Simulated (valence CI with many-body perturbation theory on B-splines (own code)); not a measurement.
## E1 line list for Fm95+

Computed by configuration interaction combined with many-body perturbation theory (CI+MBPT): three valence electrons over a frozen Dirac-Fock core [He], radial functions for each j: 11 s, 11 p, 9 d, 7 f, 5 g, 2 h, 1 i, with the one-electron correlation potential Σ1 (screened to all orders), the two-electron term Σ2, the three-electron term Σ3, Breit, model QED; selected single and double excitations, second order for the rest (own B-spline code, finite nucleus).

No measured spectrum was set against this ion. As an estimate, large intervals hold to a few tenths of a per cent, small ones and those within an open d or f shell to about a per cent.

Lines 151 to 200 of 202 in falling wavelength, among levels below 2303.0 Ry, chosen from the strongest by gf and those to the six lowest levels. Wavelengths and rates use the calculated energies. Electric multipoles are in the length gauge, E1 and E2 with the static RPA response of the core. Weak lines are less certain than strong ones. Lines between different terms over intervals too small for the method are left out, as are lines whose strength nearly cancels. The highest levels of a list are the least certain.

Levels are named by their leading jj configuration (3d3/2^4 stands for four electrons in 3d with j = 3/2), which in mixed levels can hold well under half, so a name can repeat and another be missing. Letters in brackets count levels of one name in rising energy.

| λ vac (Å) | Upper | Lower | A (s⁻¹) | S (a.u.) |
| --- | --- | --- | --- | --- |
| 0.5381 | (2p1/2 2p3/2 3p1/2) J=3/2 [a] | (2s 2p1/2 2p3/2) J=3/2 [a] | 1.45e+15 | 4.45e-04 |
| 0.5379 | (2p1/2 2p3/2 3p1/2) J=5/2 | (2s 2p1/2 2p3/2) J=3/2 [a] | 2.20e+14 | 1.01e-04 |
| 0.5372 | (2s 2p3/2 3p1/2) J=1/2 | (2s^2 2p3/2) J=3/2 | 2.02e+15 | 3.09e-04 |
| 0.5371 | (2s 2p3/2 3p1/2) J=3/2 [b] | (2s^2 2p3/2) J=3/2 | 1.23e+15 | 3.77e-04 |
| 0.5367 | (2p1/2 2p3/2 3p1/2) J=3/2 [b] | (2s 2p1/2 2p3/2) J=5/2 | 1.72e+15 | 5.25e-04 |
| 0.5358 | (2p1/2 2p3/2 3p1/2) J=3/2 [b] | (2s 2p1/2 2p3/2) J=3/2 [a] | 2.03e+14 | 6.17e-05 |
| 0.5227 | (2s 2p1/2 4s) J=1/2 [b] | (2s 2p1/2 2p3/2) J=3/2 [b] | 2.00e+14 | 2.82e-05 |
| 0.5203 | (2s 2p1/2 4s) J=3/2 | (2s 2p1/2 2p3/2) J=5/2 | 3.10e+14 | 8.62e-05 |
| 0.5202 | (2s 2p1/2 4s) J=1/2 [a] | (2s 2p1/2 2p3/2) J=3/2 [a] | 3.44e+14 | 4.78e-05 |
| 0.5196 | (2s^2 4s) J=1/2 | (2s^2 2p3/2) J=3/2 | 3.93e+14 | 5.44e-05 |
| 0.5094 | (2s 2p1/2 3d3/2) J=3/2 [a] | (2s 2p1/2^2) J=1/2 | 9.48e+14 | 2.47e-04 |
| 0.5082 | (2s 2p1/2 3d3/2) J=3/2 [b] | (2s 2p1/2^2) J=1/2 | 6.86e+15 | 1.78e-03 |
| 0.5081 | (2s 2p1/2 3d3/2) J=1/2 | (2s 2p1/2^2) J=1/2 | 7.51e+15 | 9.73e-04 |
| 0.5081 | (2s^2 4f5/2) J=5/2 | (2s 2p1/2 2p3/2) J=3/2 [b] | 3.96e+14 | 1.54e-04 |
| 0.5065 | (2s 2p3/2 3d3/2) J=5/2 [a] | (2s 2p1/2 2p3/2) J=5/2 | 3.08e+15 | 1.19e-03 |
| 0.5063 | (2s 2p3/2 3d3/2) J=7/2 | (2s 2p1/2 2p3/2) J=5/2 | 5.64e+15 | 2.89e-03 |
| 0.5062 | (2s 2p3/2 3d3/2) J=3/2 [a] | (2s 2p1/2 2p3/2) J=5/2 | 1.13e+15 | 2.88e-04 |
| 0.5061 | (2s 2p3/2 3d3/2) J=3/2 [b] | (2s 2p1/2 2p3/2) J=1/2 | 3.18e+15 | 8.15e-04 |
| 0.5060 | (2s 2p3/2 3d3/2) J=3/2 [b] | (2s 2p1/2 2p3/2) J=3/2 [b] | 2.64e+15 | 6.75e-04 |
| 0.5058 | (2s 2p3/2 3d3/2) J=5/2 [b] | (2s 2p1/2 2p3/2) J=3/2 [b] | 4.99e+15 | 1.91e-03 |
| 0.5058 | (2s^2 3d3/2) J=3/2 | (2s^2 2p1/2) J=1/2 | 5.93e+15 | 1.51e-03 |
| 0.5058 | (2s 2p1/2 4d3/2) J=3/2 [a] | (2s 2p1/2 2p3/2) J=3/2 [b] | 2.06e+14 | 5.26e-05 |
| 0.5057 | (2s 2p3/2 3d3/2) J=1/2 [b] | (2s 2p1/2 2p3/2) J=1/2 | 5.38e+15 | 6.87e-04 |
| 0.5056 | (2s 2p3/2 3d3/2) J=1/2 [b] | (2s 2p1/2 2p3/2) J=3/2 [b] | 6.40e+14 | 8.17e-05 |
| 0.5056 | (2s 2p3/2 3d3/2) J=5/2 [a] | (2s 2p1/2 2p3/2) J=3/2 [a] | 2.66e+15 | 1.02e-03 |
| 0.5054 | (2s 2p3/2 3d3/2) J=3/2 [a] | (2s 2p1/2 2p3/2) J=3/2 [a] | 4.64e+15 | 1.18e-03 |
| 0.5051 | (2s 2p3/2 3d3/2) J=1/2 [a] | (2s 2p1/2 2p3/2) J=3/2 [a] | 5.70e+15 | 7.25e-04 |
| 0.5025 | (2s 2p1/2 4d3/2) J=5/2 | (2s 2p1/2 2p3/2) J=5/2 | 2.58e+14 | 9.69e-05 |
| 0.5024 | (2s 2p1/2 4d3/2) J=3/2 [a] | (2s 2p1/2 2p3/2) J=3/2 [a] | 1.62e+14 | 4.06e-05 |
| 0.5018 | (2s^2 4d3/2) J=3/2 | (2s^2 2p3/2) J=3/2 | 3.23e+14 | 8.06e-05 |
| 0.5011 | (2s 2p1/2 3p3/2) J=3/2 [a] | (2s^2 2p1/2) J=1/2 | 4.12e+14 | 1.02e-04 |
| 0.5006 | (2s 2p3/2 3p3/2) J=3/2 [a] | (2s^2 2p3/2) J=3/2 | 9.55e+14 | 2.36e-04 |
| 0.5002 | (2s 2p1/2 3p3/2) J=3/2 [b] | (2s^2 2p1/2) J=1/2 | 9.61e+14 | 2.37e-04 |
| 0.5001 | (2p1/2^2 3p3/2) J=3/2 | (2s 2p1/2^2) J=1/2 | 7.29e+14 | 1.80e-04 |
| 0.5001 | (2s 2p1/2 3p3/2) J=1/2 | (2s^2 2p1/2) J=1/2 | 1.64e+15 | 2.02e-04 |
| 0.5000 | (2s 2p3/2 3p3/2) J=5/2 [a] | (2s^2 2p3/2) J=3/2 | 9.89e+14 | 3.66e-04 |
| 0.4998 | (2s 2p3/2 3p3/2) J=1/2 [a] | (2s^2 2p3/2) J=3/2 | 1.64e+15 | 2.03e-04 |
| 0.4992 | (2s 2p1/2 3d5/2) J=3/2 | (2s 2p1/2^2) J=1/2 | 2.81e+14 | 6.90e-05 |
| 0.4981 | (2s^2 4d5/2) J=5/2 | (2s^2 2p3/2) J=3/2 | 1.39e+15 | 5.08e-04 |
| 0.4979 | (2s 2p3/2 3p3/2) J=5/2 [b] | (2s^2 2p3/2) J=3/2 | 1.08e+15 | 3.95e-04 |
| 0.4973 | (2s 2p3/2 3p3/2) J=3/2 [b] | (2s^2 2p3/2) J=3/2 | 6.23e+14 | 1.51e-04 |
| 0.4075 | (2s 2p1/2 4p1/2) J=1/2 [a] | (2s^2 2p1/2) J=1/2 | 4.38e+14 | 2.92e-05 |
| 0.4070 | (2s 2p1/2 4p1/2) J=3/2 | (2s^2 2p1/2) J=1/2 | 8.33e+14 | 1.11e-04 |
| 0.4068 | (2p1/2^2 4p1/2) J=1/2 | (2s 2p1/2^2) J=1/2 | 1.33e+15 | 8.86e-05 |
| 0.4067 | (2s 2p1/2 4p1/2) J=1/2 [b] | (2s^2 2p1/2) J=1/2 | 3.74e+14 | 2.48e-05 |
| 0.4032 | (2s 2p1/2 4d3/2) J=3/2 [a] | (2s 2p1/2^2) J=1/2 | 6.96e+14 | 9.01e-05 |
| 0.4026 | (2s 2p1/2 4d3/2) J=3/2 [b] | (2s 2p1/2^2) J=1/2 | 2.16e+15 | 2.79e-04 |
| 0.4026 | (2s 2p1/2 4d3/2) J=1/2 | (2s 2p1/2^2) J=1/2 | 2.73e+15 | 1.76e-04 |
| 0.4010 | (2s^2 4d3/2) J=3/2 | (2s^2 2p1/2) J=1/2 | 2.13e+15 | 2.71e-04 |
| 0.3975 | (2s 2p1/2 4p3/2) J=3/2 [a] | (2s^2 2p1/2) J=1/2 | 2.66e+14 | 3.30e-05 |

The calculation behind this took 2.3 min of wall time on one thread of Arm Neoverse V1. The host was shared, so the time is rough.
